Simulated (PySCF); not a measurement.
Electron correlation in Sg⁹⁹⁺ (seaborgium, charge +99)

[He] 2s2 2p3, high-spin 4S determinant. Calculation: PySCF 2.14, in an uncontracted even-tempered set (15 s from 100 bohr⁻², ratio 2.5; 9 p from 130 bohr⁻², ratio 2.5; 5 d from 480 bohr⁻², ratio 2.7; 4 f from 710 bohr⁻², ratio 2.7); no relativity, point nucleus. Frozen: nothing; 7 electrons correlated; the 10 highest virtual orbitals of each spin left out.

```
  level  correlation energy (mhartree)
   CCSD                        -211.88
    (T)                          -0.01
CCSD(T)                        -211.89
```

Diagnostics: T1 = 1.2e-05, D1 = 0.0000, largest double amplitude 0.003.

A non-relativistic calculation at this Z misses sizeable relativistic shifts. Spin-orbit coupling is strong in this species (close to jj coupling), so the high-spin LS determinant is a model state, not a physical level.

Cost of the coupled-cluster step: 29 s of wall time on 1 thread of Neoverse-N1 (shared host), for 7 correlated electrons.

At this charge a non-relativistic calculation is a model, useful for the Z dependence of the correlation energy.

Spin-orbit coupling is strong in this species, so the high-spin LS determinant is a model state.
